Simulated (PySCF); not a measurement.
## Finite-field polarisability of Nb²⁺ (niobium, charge +2)

[Kr] 4d3, high-spin 4F determinant. All numbers are calculated (PySCF 2.14, a scalar-relativistic core potential, in def2-QZVPPD with the def2 core potential (28 electrons) (7s5p4d3f2g, 81 functions)). Frozen: 4s2 4p6. Energy changes in a uniform field (μhartree):

```csv
axis,F (au),HF,MP2,CCSD,CCSD(T)
x,0.0044,-98.564,-99.390,-100.108,-100.167
x,0.0088,-394.353,-397.663,-400.539,-400.775
y,0.0044,-98.564,-99.390,-100.108,-100.167
y,0.0088,-394.353,-397.663,-400.539,-400.775
z,0.0044,-98.564,-99.390,-100.108,-100.167
z,0.0088,-394.353,-397.663,-400.539,-400.775
```

Task: Derive α along x at CCSD(T) from the two fields.

Result: With ΔE = −αF²/2 − γF⁴/24, α = −(16 ΔE(F) − ΔE(2F))/(6F²) = 10.35 bohr³.

Task: And the mean polarisability at each level?

Result: HF 10.18, MP2 10.27, CCSD 10.34, CCSD(T) 10.35 bohr³.
